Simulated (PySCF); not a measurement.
Finite-field polarisability of Hg (mercury, neutral)

[Xe] 4f14 5d10 6s2, closed-shell 1S. Calculation: PySCF 2.14, in x2c-TZVPPall with one added diffuse shell each of s, p, d, f type (12s8p8d4f1g, 113 functions); the spin-free X2C one-electron Hamiltonian (Gaussian nucleus). Frozen: [Xe] 4f14. Energy changes in a uniform field (μhartree):

```tsv
axis	F (au)	HF	MP2	CCSD	CCSD(T)
x	0.0021	-98.468	-66.198	-78.262	-76.520
x	0.0042	-394.216	-264.869	-313.237	-306.245
```

**Question.** Derive α along x at CCSD(T) from the two fields.

**Answer.** With ΔE = −αF²/2 − γF⁴/24, α = −(16 ΔE(F) − ΔE(2F))/(6F²) = 34.70 bohr³.

**Question.** And the mean polarisability at each level?

**Answer.** HF 44.64, MP2 30.02, CCSD 35.49, CCSD(T) 34.70 bohr³. Reference: 33.91 ± 0.34 bohr³ (recommended; Schwerdtfeger and Nagle, table of static dipole polarizabilities (2023 update)).
